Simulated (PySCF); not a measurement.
PySCF input for BGeH5O2S, SMILES OB(O)[S][GeH3], M06-2X/def2-TZVP. Geometry optimised at PBE0-D3(BJ)/def2-SVP. This is a generated structure with no PubChem entry under its InChIKey; it may be hypothetical. The values are those of a single conformer.

```python
import numpy as np
from pyscf import gto, scf, dft, lo
from pyscf.data import radii
from pyscf.prop.polarizability import rks as pol

mol = gto.M(
    atom='''
    Ge    1.35595061    0.60918665    0.00869139
    S     0.00416898   -1.12825532   -0.30914863
    B    -1.64674973   -0.37393284    0.08735157
    O    -2.66278731   -1.19798759    0.43586271
    O    -1.91083043    0.95360384    0.04731743
    H     0.77734597    1.83772122   -0.73111303
    H     1.48007576    0.93852406    1.50412743
    H     2.71295772    0.23223894   -0.59633107
    H    -2.39151271   -2.11514363    0.53063661
    H    -1.21329972    1.48950565   -0.34126530
    ''',
    basis='def2-TZVP',
    charge=0,
    spin=0,
    max_memory=1600,
    verbose=4,
)
mf = dft.RKS(mol, xc='m06-2x').density_fit(auxbasis='def2-universal-jkfit')
mf.grids.level = 4
mf.conv_tol = 1e-10
mf.max_cycle = 100
mf.kernel()
mf.analyze()

# [left out here: the lines that compute and print the populations, bond orders and multipoles]
```

It prints:

```
[...]
MO #141 energy= 2.32930805591707   occ= 0
MO #142 energy= 2.34102986851079   occ= 0
MO #143 energy= 2.36251588949384   occ= 0
MO #144 energy= 2.38295953783451   occ= 0
MO #145 energy= 2.40565560364358   occ= 0
MO #146 energy= 2.40905221067189   occ= 0
MO #147 energy= 2.43998377189958   occ= 0
MO #148 energy= 2.4718148198192    occ= 0
MO #149 energy= 2.49251311494846   occ= 0
MO #150 energy= 2.56096954019291   occ= 0
MO #151 energy= 2.58075107324834   occ= 0
MO #152 energy= 2.61850600587626   occ= 0
MO #153 energy= 2.63626237216994   occ= 0
MO #154 energy= 2.66539560162996   occ= 0
MO #155 energy= 2.68313578641111   occ= 0
MO #156 energy= 2.69806267244938   occ= 0
MO #157 energy= 2.77226926756621   occ= 0
MO #158 energy= 2.7984558584426    occ= 0
MO #159 energy= 2.82252876511842   occ= 0
MO #160 energy= 2.83613077283321   occ= 0
MO #161 energy= 2.8972350588658    occ= 0
MO #162 energy= 2.94291204776179   occ= 0
MO #163 energy= 2.95364098769404   occ= 0
MO #164 energy= 2.96608707423667   occ= 0
MO #165 energy= 2.98145029287205   occ= 0
MO #166 energy= 3.02557708096431   occ= 0
MO #167 energy= 3.05407046766276   occ= 0
MO #168 energy= 3.26466795332925   occ= 0
MO #169 energy= 3.36894738924548   occ= 0
MO #170 energy= 3.62898260301221   occ= 0
MO #171 energy= 3.79681969148114   occ= 0
MO #172 energy= 3.99546401518055   occ= 0
MO #173 energy= 4.08891753153204   occ= 0
MO #174 energy= 4.37364520930319   occ= 0
MO #175 energy= 4.38805724275696   occ= 0
MO #176 energy= 4.63982531297026   occ= 0
MO #177 energy= 5.2021418016469    occ= 0
MO #178 energy= 5.24094998030036   occ= 0
MO #179 energy= 5.28357425025827   occ= 0
MO #180 energy= 5.32592007176552   occ= 0
MO #181 energy= 5.39255438938099   occ= 0
MO #182 energy= 5.45140965318667   occ= 0
MO #183 energy= 5.56887100954427   occ= 0
MO #184 energy= 5.59251749750001   occ= 0
MO #185 energy= 5.62890401273654   occ= 0
MO #186 energy= 5.64131038333392   occ= 0
MO #187 energy= 5.69627580496455   occ= 0
MO #188 energy= 5.857715482508     occ= 0
MO #189 energy= 6.02084982702043   occ= 0
MO #190 energy= 6.21741632802033   occ= 0
MO #191 energy= 6.36084549041795   occ= 0
MO #192 energy= 6.40985050587368   occ= 0
MO #193 energy= 6.47133087305811   occ= 0
MO #194 energy= 6.63183447391747   occ= 0
MO #195 energy= 6.65869079896217   occ= 0
MO #196 energy= 6.69379281628667   occ= 0
MO #197 energy= 6.72084793462489   occ= 0
MO #198 energy= 6.84453552840296   occ= 0
MO #199 energy= 6.91161886558708   occ= 0
MO #200 energy= 7.17177260697322   occ= 0
MO #201 energy= 7.17840093786764   occ= 0
MO #202 energy= 8.98577167089822   occ= 0
MO #203 energy= 9.2438450495574    occ= 0
MO #204 energy= 9.51858696264839   occ= 0
MO #205 energy= 15.3478317373462   occ= 0
MO #206 energy= 19.1795935336919   occ= 0
MO #207 energy= 43.6124509588709   occ= 0
MO #208 energy= 43.7550975490618   occ= 0
 ** Mulliken pop on meta-lowdin orthogonal AOs  **
 ** Mulliken pop  **
pop of  0 Ge 1s           1.99998
pop of  0 Ge 2s           1.99964
pop of  0 Ge 3s           1.99866
pop of  0 Ge 4s           1.10730
pop of  0 Ge 5s           0.00219
pop of  0 Ge 6s           0.00184
pop of  0 Ge 2px          1.99996
pop of  0 Ge 2py          1.99996
pop of  0 Ge 2pz          1.99996
pop of  0 Ge 3px          1.99984
pop of  0 Ge 3py          1.99984
pop of  0 Ge 3pz          1.99986
pop of  0 Ge 4px          0.79094
pop of  0 Ge 4py          0.72158
pop of  0 Ge 4pz          0.86219
pop of  0 Ge 5px          0.00598
pop of  0 Ge 5py          0.00862
pop of  0 Ge 5pz          0.00752
pop of  0 Ge 6px          0.00030
pop of  0 Ge 6py          0.00044
pop of  0 Ge 6pz          0.00036
pop of  0 Ge 3dxy         1.99977
pop of  0 Ge 3dyz         1.99980
pop of  0 Ge 3dz^2        1.99970
pop of  0 Ge 3dxz         1.99982
pop of  0 Ge 3dx2-y2      1.99975
pop of  0 Ge 4dxy         0.00394
pop of  0 Ge 4dyz         0.00375
pop of  0 Ge 4dz^2        0.00435
pop of  0 Ge 4dxz         0.00349
pop of  0 Ge 4dx2-y2      0.00240
pop of  0 Ge 5dxy         0.00174
pop of  0 Ge 5dyz         0.00159
pop of  0 Ge 5dz^2        0.00150
pop of  0 Ge 5dxz         0.00204
pop of  0 Ge 5dx2-y2      0.00086
pop of  0 Ge 6dxy         0.00032
pop of  0 Ge 6dyz         0.00017
pop of  0 Ge 6dz^2        0.00035
pop of  0 Ge 6dxz         0.00035
pop of  0 Ge 6dx2-y2      0.00104
pop of  0 Ge 4f-3         0.00031
pop of  0 Ge 4f-2         0.00029
pop of  0 Ge 4f-1         0.00039
pop of  0 Ge 4f+0         0.00088
pop of  0 Ge 4f+1         0.00022
pop of  0 Ge 4f+2         0.00005
pop of  0 Ge 4f+3         0.00068
pop of  1 S 1s            1.99999
pop of  1 S 2s            1.99973
pop of  1 S 3s            1.67626
pop of  1 S 4s            0.00241
pop of  1 S 5s            0.00023
pop of  1 S 2px           1.99994
pop of  1 S 2py           1.99995
pop of  1 S 2pz           1.99997
pop of  1 S 3px           1.24595
pop of  1 S 3py           1.54196
pop of  1 S 3pz           1.79284
pop of  1 S 4px           0.00571
pop of  1 S 4py           0.00150
pop of  1 S 4pz           0.00251
pop of  1 S 5px           0.00033
pop of  1 S 5py           0.00028
pop of  1 S 5pz           0.00024
pop of  1 S 6px           0.00016
pop of  1 S 6py           0.00012
pop of  1 S 6pz           0.00011
pop of  1 S 3dxy          0.00979
pop of  1 S 3dyz          0.00542
pop of  1 S 3dz^2         0.00521
pop of  1 S 3dxz          0.00133
pop of  1 S 3dx2-y2       0.00368
pop of  1 S 4dxy          0.00029
pop of  1 S 4dyz          0.00027
pop of  1 S 4dz^2         0.00015
pop of  1 S 4dxz          0.00019
pop of  1 S 4dx2-y2       0.00040
pop of  1 S 4f-3          0.00027
pop of  1 S 4f-2          0.00008
pop of  1 S 4f-1          0.00037
pop of  1 S 4f+0          0.00053
pop of  1 S 4f+1          0.00031
pop of  1 S 4f+2          0.00009
pop of  1 S 4f+3          0.00030
pop of  2 B 1s            1.99974
pop of  2 B 2s            0.67403
pop of  2 B 3s            0.00692
pop of  2 B 4s            0.00034
pop of  2 B 5s            0.00108
pop of  2 B 2px           0.69563
pop of  2 B 2py           0.64235
pop of  2 B 2pz           0.51540
pop of  2 B 3px           0.01363
pop of  2 B 3py           0.01247
pop of  2 B 3pz           0.00403
pop of  2 B 4px           0.00157
pop of  2 B 4py           0.00288
pop of  2 B 4pz           0.00036
pop of  2 B 3dxy          0.00397
pop of  2 B 3dyz          0.00708
pop of  2 B 3dz^2         0.00321
pop of  2 B 3dxz          0.00390
pop of  2 B 3dx2-y2       0.00409
pop of  2 B 4dxy          0.00086
pop of  2 B 4dyz          0.00013
pop of  2 B 4dz^2         0.00036
pop of  2 B 4dxz          0.00047
pop of  2 B 4dx2-y2       0.00076
pop of  2 B 4f-3          0.00056
pop of  2 B 4f-2          0.00031
pop of  2 B 4f-1          0.00094
pop of  2 B 4f+0          0.00089
pop of  2 B 4f+1          0.00069
pop of  2 B 4f+2          0.00026
pop of  2 B 4f+3          0.00030
pop of  3 O 1s            1.99998
pop of  3 O 2s            1.56098
pop of  3 O 3s            0.00307
pop of  3 O 4s            0.00089
pop of  3 O 5s            0.00002
pop of  3 O 2px           1.74906
pop of  3 O 2py           1.40502
pop of  3 O 2pz           1.77331
pop of  3 O 3px           0.00333
pop of  3 O 3py           0.00588
pop of  3 O 3pz           0.00288
pop of  3 O 4px           0.00066
pop of  3 O 4py           0.00044
pop of  3 O 4pz           0.00051
pop of  3 O 3dxy          0.00399
pop of  3 O 3dyz          0.00037
pop of  3 O 3dz^2         0.00288
pop of  3 O 3dxz          0.00270
pop of  3 O 3dx2-y2       0.00209
pop of  3 O 4dxy          0.00022
pop of  3 O 4dyz          0.00005
pop of  3 O 4dz^2         0.00028
pop of  3 O 4dxz          0.00019
pop of  3 O 4dx2-y2       0.00011
pop of  3 O 4f-3          0.00035
pop of  3 O 4f-2          0.00012
pop of  3 O 4f-1          0.00026
pop of  3 O 4f+0          0.00017
pop of  3 O 4f+1          0.00014
pop of  3 O 4f+2          0.00007
pop of  3 O 4f+3          0.00025
pop of  4 O 1s            1.99998
pop of  4 O 2s            1.55711
pop of  4 O 3s            0.00287
pop of  4 O 4s            0.00089
pop of  4 O 5s            0.00002
pop of  4 O 2px           1.68465
pop of  4 O 2py           1.50750
pop of  4 O 2pz           1.74012
pop of  4 O 3px           0.00394
pop of  4 O 3py           0.00492
pop of  4 O 3pz           0.00302
pop of  4 O 4px           0.00058
pop of  4 O 4py           0.00047
pop of  4 O 4pz           0.00053
pop of  4 O 3dxy          0.00236
pop of  4 O 3dyz          0.00092
pop of  4 O 3dz^2         0.00230
pop of  4 O 3dxz          0.00302
pop of  4 O 3dx2-y2       0.00323
pop of  4 O 4dxy          0.00013
pop of  4 O 4dyz          0.00007
pop of  4 O 4dz^2         0.00023
pop of  4 O 4dxz          0.00020
pop of  4 O 4dx2-y2       0.00023
pop of  4 O 4f-3          0.00042
pop of  4 O 4f-2          0.00019
pop of  4 O 4f-1          0.00022
pop of  4 O 4f+0          0.00021
pop of  4 O 4f+1          0.00007
pop of  4 O 4f+2          0.00009
pop of  4 O 4f+3          0.00015
pop of  5 H 1s            1.09455
pop of  5 H 2s            0.00283
pop of  5 H 3s            0.00077
pop of  5 H 2px           0.00028
pop of  5 H 2py           0.00179
pop of  5 H 2pz           0.00074
pop of  6 H 1s            1.06841
pop of  6 H 2s            0.00366
pop of  6 H 3s            0.00066
pop of  6 H 2px           0.00006
pop of  6 H 2py           0.00013
pop of  6 H 2pz           0.00284
pop of  7 H 1s            1.05623
pop of  7 H 2s            0.00384
pop of  7 H 3s            0.00033
pop of  7 H 2px           0.00211
pop of  7 H 2py           0.00021
pop of  7 H 2pz           0.00045
pop of  8 H 1s            0.62196
pop of  8 H 2s            0.00750
pop of  8 H 3s            0.00578
pop of  8 H 2px           0.00112
pop of  8 H 2py           0.00085
pop of  8 H 2pz           0.00155
pop of  9 H 1s            0.63009
pop of  9 H 2s            0.00661
pop of  9 H 3s            0.00534
pop of  9 H 2px           0.00118
pop of  9 H 2py           0.00106
pop of  9 H 2pz           0.00159
 [note: PySCF takes these on meta-Lowdin orbitals]
 ** Mulliken atomic charges  **
charge of    0Ge =      0.46350
charge of    1S =     -0.29887
charge of    2B =      0.40080
charge of    3O =     -0.52027
charge of    4O =     -0.52064
charge of    5H =     -0.10096
charge of    6H =     -0.07576
charge of    7H =     -0.06316
charge of    8H =      0.36124
charge of    9H =      0.35412
Dipole moment(X, Y, Z, Debye):  2.34206,  0.26918, -0.14451
Mulliken charges [ 0.09   -0.3238  0.3086 -0.4074 -0.409   0.0129  0.0313  0.0398  0.3369
  0.3207] spin [0. 0. 0. 0. 0. 0. 0. 0. 0. 0.]
lowdin charges [ 0.2292  0.4228 -1.249   0.1931  0.197  -0.0698 -0.0659 -0.0651  0.2115
  0.1961] spin [0. 0. 0. 0. 0. 0. 0. 0. 0. 0.]
meta_lowdin charges [ 0.4635 -0.2989  0.4008 -0.5203 -0.5206 -0.101  -0.0758 -0.0632  0.3612
  0.3541] spin [0. 0. 0. 0. 0. 0. 0. 0. 0. 0.]
IAO charges [ 0.5573 -0.304   0.4413 -0.5622 -0.5597 -0.1305 -0.1047 -0.0899  0.3803
  0.372 ] spin [0. 0. 0. 0. 0. 0. 0. 0. 0. 0.]
bond order Ge1-S2: Mayer 1.015, Wiberg (Lowdin) 1.378
bond order Ge1-B3: Mayer 0.015, Wiberg (Lowdin) 0.235
bond order S2-B3: Mayer 1.174, Wiberg (Lowdin) 1.704
bond order B3-O4: Mayer 1.320, Wiberg (Lowdin) 2.025
bond order B3-O5: Mayer 1.307, Wiberg (Lowdin) 2.013
bond order Ge1-H6: Mayer 0.929, Wiberg (Lowdin) 0.943
bond order Ge1-H7: Mayer 0.949, Wiberg (Lowdin) 0.971
bond order Ge1-H8: Mayer 0.956, Wiberg (Lowdin) 0.970
bond order B3-H9: Mayer 0.023, Wiberg (Lowdin) 0.155
bond order O4-H9: Mayer 0.866, Wiberg (Lowdin) 0.941
bond order B3-H10: Mayer 0.019, Wiberg (Lowdin) 0.151
bond order O5-H10: Mayer 0.859, Wiberg (Lowdin) 0.936
dipole / D [ 2.3421  0.2692 -0.1445] traceless quadrupole (Buckingham) / D A [[-7.6928  6.8036  1.7697]
 [ 6.8036  7.6742 -3.1425]
 [ 1.7697 -3.1425  0.0186]]
ESP charges [ 0.1762 -0.3326  0.4767 -0.5575 -0.5141 -0.0383 -0.0125  0.0192  0.4171
  0.3658]
Isotropic polarizability 70.5012244457
Polarizability anisotropy 23.5946367293
 [note: both in bohr^3. PySCF takes this anisotropy from the diagonal elements only, so it depends on the axes; with the off-diagonal elements (xy 8.45, xz -2.09, yz 0.50) the rotation-invariant anisotropy is larger]
```

Self-consistency was reached.
